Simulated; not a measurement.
Fractional charge and spin in the 7s shell of seaborgium: the spin-up occupation runs from 0 to 1 and the spin-down occupation from 0 to 1; the fullest corner is Sg, [Rn] 5f14 6d(up 2, down 2) 7s(up 1, down 1). Method: scalar-relativistic Kohn-Sham, SCAN, spin-polarised, spherical densities, finite nucleus; meta-GGA in the generalised Kohn-Sham scheme; Fermi nuclear charge, rms radius of each element as measured or else 0.836 A^(1/3) + 0.57 fm; computed with a radial shooting solver on a logarithmic mesh with Libxc functionals. Energy (eV) minus the two flat planes that join the four corners (they meet along the diagonal where the two added fractions sum to one electron); zero is where a piecewise linear energy would lie.

\begin{tabular}{lrrrrr}
down \ up & 0 & 0.25 & 0.5 & 0.75 & 1 \\ \hline
0 & 0.000 & -0.593 & -0.790 & -0.600 & 0.000 \\
0.25 & -0.593 & -0.683 & -0.381 & 0.295 & -0.527 \\
0.5 & -0.790 & -0.381 & 0.407 & -0.333 & -0.693 \\
0.75 & -0.600 & 0.295 & -0.333 & -0.608 & -0.520 \\
1 & 0.000 & -0.527 & -0.693 & -0.520 & 0.000 \\
\end{tabular}

Corners above the fullest one (they belong to Sg+ and the next ion): (up 1, down 0) 10.113 eV, (up 0, down 1) 10.113 eV, (up 0, down 0) 27.802 eV. With half an added electron in each spin the energy lies 0.407 eV from the planes, and with half an added electron in spin up alone -0.790 eV. The planes are only a guide here: the flat-plane condition holds for ground states with one frontier orbital, while this shell lies below other occupied shells, so the corners above the fullest one are inner-hole states and not the ground states of those ions.

Time and hardware: 15 timed runs behind this took 0.46 to 0.49 s of wall time each (median 0.47 s), on one thread (processor not recorded).
